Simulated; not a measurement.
Reaction (redistribution): `[CH3][GeH]1[O][SiH2]1` + `[SiH3][Sb]([Cl])[Cl]` → `[CH3][Ge]1([Cl])[O][SiH2]1` + `[SiH3][SbH][Cl]`

Calculated with an electronic-structure code (gas phase, PBE0-D4/def2-TZVP geometries, no zero-point term in ΔE). CBS: MP2 limit from def2 TZ/QZ plus the TZ coupled-cluster correction, frozen cores. Functionals use def2-TZVPP. Elements past krypton have def2 core potentials. For Ge, Sb outer-core shells are correlated without core-valence functions, which leaves a few kJ/mol of doubt a bond. Scalar relativity is left out up to krypton.

`[CH3][GeH]1[O][SiH2]1`:

```xyz
10

C    -0.040    1.758   -0.339
Ge   -0.642    0.041    0.346
O    -0.224   -1.305   -0.918
Si    0.610   -1.836    0.406
H     1.029    1.725   -0.546
H    -0.241    2.545    0.389
H    -0.579    1.982   -1.262
H    -2.163    0.015    0.585
H     0.155   -3.108    1.025
H     2.093   -1.817    0.313
```

`[SiH3][Sb]([Cl])[Cl]`:

Z-matrix (Å, degrees):
```
Si
Sb 1 2.597
H 1 1.486 2 108.6
H 1 1.486 2 108.7 3 -119.2
H 1 1.482 2 107.7 3 120.4
Cl 2 2.356 1 91.6 3 -70.6
Cl 2 2.356 1 91.6 3 -169.7
```

`[CH3][Ge]1([Cl])[O][SiH2]1`:

Z-matrix (Å, degrees):
```
C
Ge 1 1.936
H 1 1.090 2 109.9
H 1 1.091 2 107.8 3 -119.4
H 1 1.090 2 109.6 3 121.0
Cl 2 2.160 1 107.0 3 60.6
O 2 1.884 1 108.9 3 177.1
Si 2 2.263 1 132.7 3 -136.4
H 8 1.485 2 123.5 1 28.3
H 8 1.483 2 121.3 1 -177.4
```

`[SiH3][SbH][Cl]`:

```xyz
7

Si    0.958   -0.251    0.105
Sb   -1.160    1.203    0.389
Cl   -1.934    0.698   -1.791
H     1.884    0.450   -0.821
H     0.602   -1.584   -0.440
H     1.616   -0.400    1.432
H    -1.966   -0.117    1.125
```

```csv
level,ΔE (kcal/mol)
PBE,-2.2
r2SCAN,-3.2
HF/def2-QZVPP,-4.4
MP2/CBS(def2),-2.2
```

Problem. What does CCSD(T)/CBS give? (Estimate.)

Solution. The program gave: -2.5 kcal/mol. The listed levels differ from it by 0.3, -0.7, -1.9, 0.3 kcal/mol.

Largest T1 diagnostic among the species: 0.014.

From PBE to PBE0 (25 % exact exchange), in def2-TZVPP and without D4, ΔE moves by −1.1 kcal/mol.

CCSD(T)/CBS has its own doubt, a few kJ/mol and more with outer-core shells, so smaller differences from it don't rank the levels.

Wall times of runs on species here (7 to 10 atoms): PBE0-D4/def2-TZVPP single point (4 runs), 0.9 to 7.5 s each on 2 to 4 threads; CCSD(T)/def2-QZVPP single point, 19 s on one NVIDIA H100 GPU, with 2 threads; PBE0-D4/def2-TZVP relaxation (4 runs), 8 to 76 s each on 2 to 4 threads; PBE0-D4/def2-TZVP vibrational analysis (3 runs), 32 s to 7 min each on 2 to 4 threads. They ran on various AMD EPYC and Intel Xeon processors (where recorded). Some hosts and some GPUs were shared, so the times are rough. The program was a development build.
